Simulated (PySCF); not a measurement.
**Spinor energies of Pu⁶⁰⁺ (plutonium, charge +60)**

Start: [Ar] 3d10 4s2 4p4; 4p1/2 filled at m_j = -1/2, +1/2; 4p3/2 filled at m_j = +1/2, +3/2. Calculated with PySCF 2.14 in an even-tempered Gaussian basis (16 s from 11 bohr⁻², ratio 2.8; 14 p from 14 bohr⁻², ratio 2.8; 8 d from 24 bohr⁻², ratio 2.8; 4 f from 59 bohr⁻², ratio 3): generalised Hartree-Fock with the X2C-1e Hamiltonian and a Gaussian nucleus; one run each with spin-orbit coupling (SO) switched off, then screened by Boettger's factors.

```csv
spinor shell,electrons,"ε, spin-free (eV)","ε, screened SO (eV)",weight of nominal j (screened SO),"rms radius, screened SO (bohr)"
1s1/2,2,-126186.9,-126089.0,1.000,0.0148
2s1/2,2,-26858.7,-26824.6,1.000,0.0598
2p1/2,2,-22838.9,-26000.9,1.000,0.0500
3s1/2,2,-9399.2,-9385.4,1.000,0.151
3p1/2,2,-8262.6,-9026.4,1.000,0.143
3p3/2,4,-8262.6,-7980.4,1.000,0.161
3d3/2,4,-7317.2,-7436.7,1.000,0.139
3d5/2,6,-7317.2,-7224.9,1.000,0.143
4s1/2,2,-4480.1,-4475.5,1.000,0.315
4p1/2,2,-4080.3,-4326.9,1.000,0.305
4p3/2,2,-4080.3,-3986.4,1.000,0.325
```

Task: Where does 2p3/2 lie, and what is the 2p spin-orbit splitting (screened SO)?

Result: At -21724.6 eV, 4276.3 eV above 2p1/2.

| quantity | spin-free | screened SO |
| --- | --- | --- |
| E (hartree) | -26553.22661 | -26658.51426 |
| M_J | 2 | 2 |
| ⟨J²⟩ | 6.000 | 6.001 |
| ⟨L²⟩ | 2.000 | 3.458 |
| ⟨S²⟩ | 2.000 | 1.530 |

Each row is a mean over spinors that exchange with the open shell spreads.

Breit and QED terms are absent; they matter most for the inner s and p1/2 levels.

Densities and radii are taken from the X2C orbitals without a picture-change correction, which distorts them close to the nucleus.

Without spin-orbit coupling the j labels of p, d and f shells carry no meaning; the spin-free column gives the mean over the occupied spinors of each nl shell.

Cost: of two timed runs behind this, the shorter took 6.2 s of wall time and the longer 13 s, on one thread of Arm Neoverse V2. The hosts were shared, so the times are rough. Work shared with other runs, such as the integrals, isn't counted.
